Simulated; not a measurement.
Ionisation ladder of caesium, from Cs22+ to Cs43+. Each ion is in the ground configuration listed by NIST, and IE = E(next ion) - E(this ion). Calculated with a radial shooting solver on a logarithmic mesh with Libxc functionals: scalar-relativistic Kohn-Sham, exchange-only LDA, spin-polarised, spherical densities, point nucleus; open shells are filled with parallel spins first (spin-orbit coupling, left out, can overturn this in heavy ions).

Cs22+: configuration [Ar] 3d10 4s2 4p3; IE, Delta-SCF (eV) 709.63; <r> HOMO (bohr) 0.646; IE, NIST (eV) 700; kind theory; error (eV) +9.6
Cs23+: configuration [Ar] 3d10 4s2 4p2; IE, Delta-SCF (eV) 744.04; <r> HOMO (bohr) 0.640; IE, NIST (eV) 753; kind theory; error (eV) -9.0
Cs24+: configuration [Ar] 3d10 4s2 4p1; IE, Delta-SCF (eV) 778.20; <r> HOMO (bohr) 0.634; IE, NIST (eV) 791; kind theory; error (eV) -12.8
Cs25+: configuration [Ar] 3d10 4s2; IE, Delta-SCF (eV) 879.36; <r> HOMO (bohr) 0.612; IE, NIST (eV) 875; kind theory; error (eV) +4.4
Cs26+: configuration [Ar] 3d10 4s1; IE, Delta-SCF (eV) 918.91; <r> HOMO (bohr) 0.607; IE, NIST (eV) 916.1; kind semi-emp.; error (eV) +2.8
Cs27+: configuration [Ar] 3d10; IE, Delta-SCF (eV) 1595.3; <r> HOMO (bohr) 0.265; IE, NIST (eV) 1592; kind theory; error (eV) +3.3
Cs28+: configuration [Ar] 3d9; IE, Delta-SCF (eV) 1677.4; <r> HOMO (bohr) 0.262; IE, NIST (eV) 1672; kind theory; error (eV) +5.4
Cs29+: configuration [Ar] 3d8; IE, Delta-SCF (eV) 1760.8; <r> HOMO (bohr) 0.259; IE, NIST (eV) 1757; kind theory; error (eV) +3.8
Cs30+: configuration [Ar] 3d7; IE, Delta-SCF (eV) 1845.2; <r> HOMO (bohr) 0.256; IE, NIST (eV) 1848; kind theory; error (eV) -2.8
Cs31+: configuration [Ar] 3d6; IE, Delta-SCF (eV) 1930.6; <r> HOMO (bohr) 0.253; IE, NIST (eV) 1936; kind theory; error (eV) -5.4
Cs32+: configuration [Ar] 3d5; IE, Delta-SCF (eV) 2042.6; <r> HOMO (bohr) 0.249; IE, NIST (eV) 2029; kind theory; error (eV) +13.6
Cs33+: configuration [Ar] 3d4; IE, Delta-SCF (eV) 2132.9; <r> HOMO (bohr) 0.246; IE, NIST (eV) 2137; kind theory; error (eV) -4.1
Cs34+: configuration [Ar] 3d3; IE, Delta-SCF (eV) 2224.3; <r> HOMO (bohr) 0.244; IE, NIST (eV) 2230; kind theory; error (eV) -5.7
Cs35+: configuration [Ar] 3d2; IE, Delta-SCF (eV) 2316.8; <r> HOMO (bohr) 0.241; IE, NIST (eV) 2329; kind theory; error (eV) -12.2
Cs36+: configuration [Ar] 3d1; IE, Delta-SCF (eV) 2410.2; <r> HOMO (bohr) 0.239; IE, NIST (eV) 2422; kind theory; error (eV) -11.8
Cs37+: configuration [Ar]; IE, Delta-SCF (eV) 2709.6; <r> HOMO (bohr) 0.267; IE, NIST (eV) 2683; kind theory; error (eV) +26.6
Cs38+: configuration [Ne] 3s2 3p5; IE, Delta-SCF (eV) 2792.5; <r> HOMO (bohr) 0.265; IE, NIST (eV) 2767; kind theory; error (eV) +25.5
Cs39+: configuration [Ne] 3s2 3p4; IE, Delta-SCF (eV) 2874.3; <r> HOMO (bohr) 0.264; IE, NIST (eV) 2859; kind theory; error (eV) +15.3
Cs40+: configuration [Ne] 3s2 3p3; IE, Delta-SCF (eV) 2982.5; <r> HOMO (bohr) 0.261; IE, NIST (eV) 2945; kind theory; error (eV) +37.5
Cs41+: configuration [Ne] 3s2 3p2; IE, Delta-SCF (eV) 3068.2; <r> HOMO (bohr) 0.260; IE, NIST (eV) 3118; kind theory; error (eV) -49.8
Cs42+: configuration [Ne] 3s2 3p1; IE, Delta-SCF (eV) 3152.9; <r> HOMO (bohr) 0.258; IE, NIST (eV) 3214; kind theory; error (eV) -61.1
Cs43+: configuration [Ne] 3s2; IE, Delta-SCF (eV) 3397.8; <r> HOMO (bohr) 0.265; IE, NIST (eV) 3392; kind theory; error (eV) +5.8

Reference values: NIST Atomic Spectra Database (exp. = measured, semi-emp. = semi-empirical, theory = theoretical value adopted there). The ionisation energy per charge of the ion left behind rises most, in proportion, at Cs27+ ([Ar] 3d10), from 34.034 to 56.976 eV. Open shells are spherical and high-spin; term and fine-structure splittings are not resolved. Spin-orbit splitting is averaged out at the scalar-relativistic level.

Cost: 23 timed runs behind this took 0.09 to 0.2 s of wall time each (median 0.15 s), on one thread (processor not recorded).
